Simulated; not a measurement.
Reactions of C2H10BGeN, SMILES `B[N]([GeH3])CC`.

Program: an electronic-structure code. Geometries: PBE0-D4/def2-TZVP. ΔE: electronic, gas phase. CCSD(T)/CBS adds triple-zeta CCSD(T) − MP2 to the extrapolated MP2 energy (def2 sets, frozen cores). This one scheme is used for every species. DFT in def2-TZVPP. B3LYP here is the variant with VWN-RPA as its local correlation; programs differ in this. For Ge outer-core shells are correlated without core-valence functions, which leaves a few kJ/mol of doubt a bond. Scalar relativity is left out up to krypton. Each species was taken in one conformer, which may not be the lowest.

```tsv
reaction	r2SCAN-D4 (kJ/mol)	B3LYP-D4 (kJ/mol)	CCSD/CBS(def2) (kJ/mol)
`B[N]([GeH3])CC` + `NB(O)F` → `OB(F)[NH][GeH3]` + `BNCC`	-18	-18	-17
`B[N]([GeH3])CC` + `[CH3][AlH][OH]` → `B[O][AlH][CH3]` + `CC[NH][GeH3]`	11	9	11
`B[N]([GeH3])CC` + `[NH2][Al]([NH2])[OH]` → `C[NH][Al]([NH2])[OH]` + `B[N](C)[GeH3]`	51	47	53
`B[N]([GeH3])CC` + `NC(=O)S` → `O=C(S)[NH][GeH3]` + `BNCC`	-31	-30	-29
`B[N]([GeH3])CC` + `O[SiH2]S` → `S[SiH2][O][GeH3]` + `BNCC`	-44	-46	-41
`B[N]([GeH3])CC` + `O[SiH](O)S` → `BO[SiH](O)S` + `CC[NH][GeH3]`	21	18	19
`B[N]([GeH3])CC` + `[SH][GeH3]` → `[GeH3][S][GeH3]` + `BNCC`	-59	-56	-53
`B[N]([GeH3])CC` → `BNCC` + `[GeH2]`	174	147	162
`B[N]([GeH3])CC` + `OC(O)F` → `CCOC(O)F` + `B[NH][GeH3]`	7	7	12
`B[N]([GeH3])CC` + `[SiH3]C1=CO1` → `[GeH3][C]1=CO1` + `BN([SiH3])CC`	-10	-12	-16
```

(1) Give the CCSD(T)/CBS values in the same order. (An estimate is asked.)

Largest T1 diagnostic: 0.024, for `[SiH3]C1=CO1`.

## Answers

(1) Computed: -15, 15, 54, -28, -39, 23, -52, 169, 14, -14 kJ/mol.

Wall times of runs on species here (3 to 15 atoms): PBE0-D4/def2-TZVPP single point (25 runs), 0.55 to 7 s each on 2 to 4 threads, plus one NVIDIA H100 GPU for 2 of the runs; PBE0-D4/def2-TZVP vibrational analysis (22 runs), 3 s to 7.2 min each on 2 to 4 threads, plus one NVIDIA H100 GPU for 3 of the runs. They ran on various AMD EPYC, Arm Neoverse and Intel Xeon processors (where recorded). Some hosts and some GPUs were shared, and the program was a development build.
